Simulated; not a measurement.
Reactions of C5HF8InO2, SMILES `FC(F)(F)C1=CC(C(F)(F)F)=[O+][In-]([F])([F])[O]1`.

Program: an electronic-structure code. Geometries: PBE0-D4/def2-TZVP. ΔE: electronic, gas phase. CCSD(T)/CBS is the MP2 limit (def2-TZVPP, def2-QZVPP) plus CCSD(T) − MP2 in def2-TZVPP, frozen cores. This one scheme is used for every species, atoms too. For atomizations the MP2-based limit and the directly extrapolated one differ by several kJ/mol either way, and by 10 to 25 for some Ge, Se and Sn compounds, so smaller differences from it don't rank the levels. No spin–orbit coupling; open shells (•) take unrestricted orbitals. Spin–orbit coupling would lower the free atoms: a little for C, F, O; strongly for In. Elements past krypton have def2 core potentials. Bonds to In, Sn, Zn are less sure, by a few kJ/mol each and by 10 to 20 or more in all where they break to atoms, as the def2 sets lack core-valence functions. Scalar relativity is left out up to krypton. Each species was taken in one conformer, which may not be the lowest.

(1) Order these by ΔE at CCSD(T)/CBS, lowest first. (Best estimate.)
A. `FC(F)(F)C1=CC(C(F)(F)F)=[O+][In-]([F])([F])[O]1` + `[SiH3][O][Sn][Cl]` → `[F][In]([F])[O][SiH3]` + `FC(F)(F)C1=CC(C(F)(F)F)=[O+][Sn-]([Cl])[O]1`
B. `FC(F)(F)C1=CC(C(F)(F)F)=[O+][In-]([F])([F])[O]1` → 5 C• + 8 F• + H• + In• + 2 O•
C. `FC(F)(F)C1=CC(C(F)(F)F)=[O+][In-]([F])([F])[O]1` + `OB(O)F` → `O[B-]1(F)OC(C(F)(F)F)=CC(C(F)(F)F)=[O+]1` + `[OH][In]([F])[F]`
D. `FC(F)(F)C1=CC(C(F)(F)F)=[O+][In-]([F])([F])[O]1` + `CCOB(C)F` → `CC[O][In]([F])[F]` + `C[B-]1(F)OC(C(F)(F)F)=CC(C(F)(F)F)=[O+]1`
E. `FC(F)(F)C1=CC(C(F)(F)F)=[O+][In-]([F])([F])[O]1` + `O=C=[N][Al]([F])[Cl]` → `O=C=[N][In]([F])[F]` + `FC(F)(F)C1=CC(C(F)(F)F)=[O+][Al-]([F])([Cl])[O]1`
F. `FC(F)(F)C1=CC(C(F)(F)F)=[O+][In-]([F])([F])[O]1` + `C[CH2][Zn][F]` → `C[CH2][In]([F])[F]` + `[F][Zn-]1[O]C(C(F)(F)F)=CC(C(F)(F)F)=[O+]1`
G. `FC(F)(F)C1=CC(C(F)(F)F)=[O+][In-]([F])([F])[O]1` + `CB(O)S` → `[F][In]([F])[SH]` + `C[B-]1(O)OC(C(F)(F)F)=CC(C(F)(F)F)=[O+]1`

Largest T1 diagnostic: 0.018, for `O=C=[N][In]([F])[F]`.

Answers

(1) E (-0.36 eV), F (-0.17 eV), G (+0.07 eV), A (+0.35 eV), D (+1.21 eV), C (+1.34 eV), B (+77.38 eV).

Wall-clock times of runs on species here (5 to 21 atoms): PBE0-D4/def2-TZVPP single point (19 runs), 1.2 to 7 s each on 2 to 11 threads, plus one NVIDIA H100 GPU for 8 of the runs; MP2/def2-QZVPP single point (17 runs), 3.9 to 26 s each on 2 to 11 threads, plus one NVIDIA H100 GPU for 7 of the runs; PBE0-D4/def2-TZVP vibrational analysis (13 runs), 32 s to 3.6 min each on 2 to 11 threads, plus one NVIDIA H100 GPU for 2 of the runs; CCSD(T)/def2-TZVPP single point (17 runs), 4.8 s to 9.4 min each on 2 to 11 threads, plus one NVIDIA H100 GPU for 7 of the runs. They ran on various AMD EPYC and Arm Neoverse processors (where recorded). Some hosts and some GPUs were shared, and the program was a development build.
